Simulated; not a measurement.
Results of a calculation; reference values are marked as such.
Kinetic energies: the exact non-interacting value of the Kohn-Sham orbitals and orbital-free approximations, in hartree. Species: As4+ [Ar] 3d10 4s1; Sb3+ [Kr] 4d10 5s2; Tl3+ [Xe] 4f14 5d10; Gd3+ [Xe] 4f7; P [Ne] 3s2 3p3. Code: a radial shooting solver on a logarithmic mesh with Libxc functionals. Model: non-relativistic Kohn-Sham, r2SCAN, spin-polarised, spherical densities, point nucleus; meta-GGA in the generalised Kohn-Sham scheme. Every spin shell is full or empty, so the densities are truly spherical. Functionals are evaluated on that one density, not self-consistently.

functional         As4+     Sb3+     Tl3+     Gd3+        P
exact           2230.66  6311.81  18960.0  10819.6  340.798
Thomas-Fermi     2094.9   5980.4    18089    10281   315.80
von Weizsacker   1068.7   2608.6   6687.8   4146.0   211.14
TF + vW/9        2213.7   6270.2    18832    10741   339.26
TF + vW/5        2308.7   6502.1    19427    11110   358.03
LC94             2230.5   6317.1    18965    10820   341.58
APBEK            2232.3   6320.4    18970    10824   342.02
revAPBEK         2237.5   6331.6    18996    10841   343.29
Perdew 92        2213.9   6270.8    18834    10742   339.30
Thakkar          2219.7   6276.3    18813    10742   340.92
LKT              2736.1   7516.4    21967    12702   448.03
PG1              2631.0   7258.2    21304    12291   427.87
DePristo-Kress   2228.3   6306.7    18924    10799   341.15
Ernzerhof        2222.0   6287.6    18872    10767   341.48

Cost: 5 timed runs behind this needed 0.11 to 0.2 s of wall time each (median 0.17 s), on one thread (processor not recorded).
